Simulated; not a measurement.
Program: an electronic-structure code.

Input file:

```yaml
crystal:
  periodic: [false, false, false]
  atoms:
    - { symbol: Zn, position_ang: [-0.140392, -0.216328, 0.482007] }
    - { symbol: H, position_ang: [-0.497336, 0.936984, 1.434099] }
    - { symbol: O, position_ang: [0.220639, -1.690639, -0.428838] }
    - { symbol: H, position_ang: [0.039419, 2.079185, -0.463436] }
    - { symbol: F, position_ang: [0.261581, 1.410133, -1.072775] }
    - { symbol: H, position_ang: [0.116088, -2.519235, 0.048842] }
magnetization:
  spin_polarized: true
basis:
  gaussian: { orbitals: def2-SVP }
hamiltonian:
  xc: cam_b3lyp
neb:
  order_check: false
  images: 7
  f_tol: 0.03
  max_iterations: 8
  max_displacement: 0.5
  optimiser: lbfgs
  final_atoms:
    - { symbol: Zn, position: [0.3011824, -0.47728764, -0.79806537] }
    - { symbol: H, position: [-0.55425784, 2.02114415, 1.45682265] }
    - { symbol: O, position: [0.39606006, -2.19431327, -0.46151536] }
    - { symbol: H, position: [-0.33530705, 1.94571138, 0.72673354] }
    - { symbol: F, position: [0.2836851, 1.2024, -1.23710267] }
    - { symbol: H, position: [-0.09136367, -2.49755462, 0.31302622] }
  initial_path: idpp
```

Command:

```bash
$ dft run input.yaml --threads 2 --pin off --max-ram 3072MiB --backend cpu --events-out ev --progress --plain --runs-dir out
```

Q: Does this input run?

A: The program refused the input.

```
Error: 6 input errors — fix all and re-run
  1. invalid value for `neb.final_atoms`: atom 0 takes position alone, and under basis.gaussian position_ang alone
  2. invalid value for `neb.final_atoms`: atom 1 takes position alone, and under basis.gaussian position_ang alone
  3. invalid value for `neb.final_atoms`: atom 2 takes position alone, and under basis.gaussian position_ang alone
  4. invalid value for `neb.final_atoms`: atom 3 takes position alone, and under basis.gaussian position_ang alone
  5. invalid value for `neb.final_atoms`: atom 4 takes position alone, and under basis.gaussian position_ang alone
  6. invalid value for `neb.final_atoms`: atom 5 takes position alone, and under basis.gaussian position_ang alone
```

Time and hardware: the CAM-B3LYP/def2-SVP path search behind this (6 atoms in its input) lasted 0.04 s of wall time on 2 threads of Arm Neoverse N1. The host was shared with other jobs. The program was a development build.
